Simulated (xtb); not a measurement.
xtb input (GFN2-xTB):

```bash
xtb mol.xyz --gfn 2 --ohess tight --chrg 0 --uhf 1
```
mol.xyz:
```
10

F      2.35632739    -0.72412920     0.92418337
C      1.31848824     0.03175980     0.47948905
F      1.77632148     1.05844434    -0.19440781
C      0.25569069    -0.73154556    -0.21960494
C     -1.07310257    -0.07390302    -0.18968120
F     -2.01451046    -0.79886782    -0.77074338
F     -1.50304346     0.18149440     1.06816731
F     -1.08721173     1.10380555    -0.82906451
H      0.12679227    -1.71152110     0.36965990
H      0.48452629    -1.01384089    -1.20933315
```

End of the output:

```
   ------------------------------------------------------------------------
    298.15    0.895159E-02    0.582468E-01    0.423900E-01    0.158568E-01
   ------------------------------------------------------------------------

         :::::::::::::::::::::::::::::::::::::::::::::::::::::
         ::                  THERMODYNAMIC                  ::
         :::::::::::::::::::::::::::::::::::::::::::::::::::::
         :: total free energy         -31.020451712137 Eh   ::
         ::.................................................::
         :: total energy              -31.036308518701 Eh   ::
         :: zero point energy           0.049295205125 Eh   ::
         :: G(RRHO) w/o ZPVE           -0.033438398561 Eh   ::
         :: G(RRHO) contrib.            0.015856806564 Eh   ::
         :::::::::::::::::::::::::::::::::::::::::::::::::::::

optimized geometry written to: xtbopt.xyz

           -------------------------------------------------
          | TOTAL ENERGY              -31.036308518701 Eh   |
          | TOTAL ENTHALPY            -30.978061723361 Eh   |
          | TOTAL FREE ENERGY         -31.020451712137 Eh   |
          | GRADIENT NORM               0.000741742514 Eh/α |
          | HOMO-LUMO GAP               9.504902257925 eV   |
           -------------------------------------------------

------------------------------------------------------------------------
------------------------------------------------------------------------
 total:
 SCF:
 ANC optimizer:
 analytical hessian:
```
